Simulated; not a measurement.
`C=CC(=O)OCCCC`, charge 0, multiplicity 1.

Problem. Give a relaxed structure at PBE0-D4/def2-TZVP. (An estimate is asked.)

Solution. The program gave:
Z-matrix (Å, degrees):
```
C
O 1 1.433
C 1 1.514 2 111.9
H 1 1.091 2 109.0 3 -122.4
H 1 1.090 2 104.5 3 121.0
C 2 1.340 1 116.5 3 83.9
C 3 1.523 1 114.7 2 55.9
H 3 1.097 1 107.0 2 177.8
H 3 1.093 1 108.5 2 -67.5
C 6 1.479 2 110.4 1 -179.1
O 6 1.204 2 124.2 1 1.1
C 7 1.520 3 114.2 1 61.4
H 7 1.094 3 108.2 1 -176.6
H 7 1.094 3 109.2 1 -61.7
C 10 1.325 6 120.6 2 179.8
H 10 1.084 6 117.0 2 -0.2
H 12 1.092 7 111.1 3 175.6
H 12 1.093 7 111.8 3 -64.7
H 12 1.094 7 111.2 3 55.8
H 15 1.085 10 120.1 6 0.0
H 15 1.083 10 121.6 6 180.0
```
This is one stationary point; other conformers may exist.

Wall time of a run on this molecule (21 atoms): PBE0-D4/def2-TZVP relaxation, 37 s. It ran on one NVIDIA H100 GPU, with 5 threads of AMD EPYC 7R13. The host and GPU were shared with other jobs. The program was a development build.
